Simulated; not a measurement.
Results of a calculation; reference values are marked as such.
Cf3+, configuration [Rn] 5f9 (the NIST ground configuration). Level of theory: Dirac Kohn-Sham, BLYP, spin-unpolarised, spherical densities, finite nucleus; open shells fill j = l - 1/2 first; Fermi nuclear charge, rms radius 5.84 fm (a radial shooting solver on a logarithmic mesh with Libxc functionals).

Spin-orbit splittings of the eigenvalues, e(l+1/2) - e(l-1/2), with zeta = 2 splitting/(2l+1) and mean radii in bohr:

| shell | occ. | splitting (eV) | zeta (eV) | <r> j=l-1/2 | <r> j=l+1/2 |
|---|---|---|---|---|---|
| 2p | 6 | 5267 | 3511 | 0.04100 | 0.05208 |
| 3p | 6 | 1234 | 822.4 | 0.1249 | 0.1448 |
| 3d | 10 | 240.7 | 96.27 | 0.1244 | 0.1301 |
| 4p | 6 | 331.8 | 221.2 | 0.2858 | 0.3240 |
| 4d | 10 | 59.54 | 23.82 | 0.3183 | 0.3293 |
| 4f | 14 | 16.32 | 4.662 | 0.3132 | 0.3185 |
| 5p | 6 | 84.46 | 56.30 | 0.6086 | 0.6892 |
| 5d | 10 | 12.58 | 5.031 | 0.7569 | 0.7846 |
| 5f | 9 | 1.729 | 0.4940 | 1.116 | 1.149 |
| 6p | 6 | 13.81 | 9.205 | 1.430 | 1.672 |
| 6d | 0 | 1.031 | 0.4122 | 2.329 | 2.427 |

Run time: the calculation behind this took 0.19 s of wall time on one thread (processor not recorded).
